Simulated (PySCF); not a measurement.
## Basis-set dependence of population analyses: `[PH2][GeH3]`

Species: GeH5P.
Numbering: `[PH2:1][GeH3:2]` (hydrogens: H3, H4 on P1; H5, H6, H7 on Ge2)

PBE0 throughout (PySCF), one geometry, spherical d and f functions. Geometry: PBE0-D3(BJ)/def2-SVP; no solvent, vibrations or thermal averaging. The calculation is non-relativistic, for germanium too. Atoms taken as equivalent share a column and are averaged.

Mulliken charges (e):

```tsv
basis	functions	P1	Ge2	H3/H4	H5/H6/H7
STO-3G	32	+0.189	+0.193	-0.079	-0.075
pcSseg-0	48	-0.331	+0.138	+0.100	-0.003
6-31G	50	-0.107	+0.265	-0.008	-0.048
6-31G*	60	-0.098	-0.109	+0.034	+0.046
cc-pVDZ	70	-0.127	+0.137	+0.038	-0.028
def2-SVP	75	-0.081	+0.181	+0.017	-0.044
aug-cc-pVDZ	108	-0.971	-0.257	+0.388	+0.151
def2-TZVP	115	-0.292	+0.060	+0.093	+0.015
cc-pVTZ	147	-0.148	+0.249	+0.040	-0.060
```

IAO charges (e):

| basis | functions | P1 | Ge2 | H3/H4 | H5/H6/H7 |
| --- | --- | --- | --- | --- | --- |
| STO-3G | 32 | +0.027 | +0.460 | -0.049 | -0.129 |
| pcSseg-0 | 48 | -0.133 | +0.207 | +0.028 | -0.043 |
| 6-31G | 50 | -0.118 | +0.258 | +0.015 | -0.057 |
| 6-31G* | 60 | -0.065 | +0.266 | -0.005 | -0.064 |
| cc-pVDZ | 70 | -0.080 | +0.299 | +0.001 | -0.073 |
| def2-SVP | 75 | -0.072 | +0.306 | -0.003 | -0.076 |
| aug-cc-pVDZ | 108 | -0.090 | +0.302 | +0.004 | -0.073 |
| def2-TZVP | 115 | -0.074 | +0.312 | -0.004 | -0.077 |
| cc-pVTZ | 147 | -0.083 | +0.312 | 0.000 | -0.076 |

**Question.** Which scheme is steadiest as the basis changes?

**Answer.** Largest range over the bases for any column: IAO 0.25 e, Mulliken 1.16 e. IAO charges move least and Mulliken charges most, counted in e. Without the minimal STO-3G basis the ranges are IAO 0.10, Mulliken 0.89 e.

**Question.** How much do the charges still move between the two largest bases, def2-TZVP and cc-pVTZ?

**Answer.** At most, over all atoms: Mulliken 0.189 e, IAO 0.009 e.

**Question.** What do the same runs give for the total energy, the frontier levels and the dipole moment?

**Answer.** 
```csv
basis,energy (Eh),HOMO (eV),LUMO (eV),μ (D)
STO-3G,-2393.2085,-4.48,5.58,0.63
pcSseg-0,-2418.1351,-7.56,0.26,1.63
6-31G,-2420.5363,-7.38,0.15,1.44
6-31G*,-2420.6449,-7.46,0.26,0.98
cc-pVDZ,-2420.9229,-7.49,0.39,0.80
def2-SVP,-2420.5861,-7.51,0.52,0.86
aug-cc-pVDZ,-2420.9258,-7.56,-0.38,0.72
def2-TZVP,-2420.9672,-7.56,0.08,0.69
cc-pVTZ,-2421.0096,-7.56,0.14,0.70
```

The dipole is fixed by the density alone, so its range of 1.00 D shows that the density itself changes with the basis, not only its division among atoms.

Run times: 9 timed runs behind this (inputs of 7 atoms) took 1.5 to 9.6 s of wall time each (median 3.6 s), on one thread of Arm Neoverse V1. Among them: PBE0/STO-3G NMR shielding, 1.5 s; PBE0/6-31G NMR shielding, 3 s; PBE0/6-31G* NMR shielding, 3.5 s; PBE0/cc-pVDZ NMR shielding, 4.1 s; PBE0/aug-cc-pVDZ NMR shielding, 6.3 s; PBE0/cc-pVTZ NMR shielding, 9.6 s. This isn't a like-for-like benchmark. The hosts were shared, so the times are rough.
